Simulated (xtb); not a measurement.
Here is a job for xtb.
```
$ xtb mol.xyz --gfn 2 --opt vtight --json

# file mol.xyz
5

C     -0.04989453     0.02329609     0.02529646
Cl     1.02269378     1.04719814     1.05432593
Cl    -1.06934036    -1.03312367     0.96563569
Cl    -1.00440748     1.01511258    -0.97110635
Cl     1.03596054    -1.00445131    -0.98509460
```

**Question.** Estimate the total energy at the end of the optimisation that GFN2-xTB (xtb) returns for this input.

**Answer.** -20.3219 Eh

**Question.** What is the computed dipole moment (GFN2-xTB)?

**Answer.** 0.00 D

**Question.** Predict the HOMO-LUMO gap from GFN2-xTB.

**Answer.** 5.11 eV
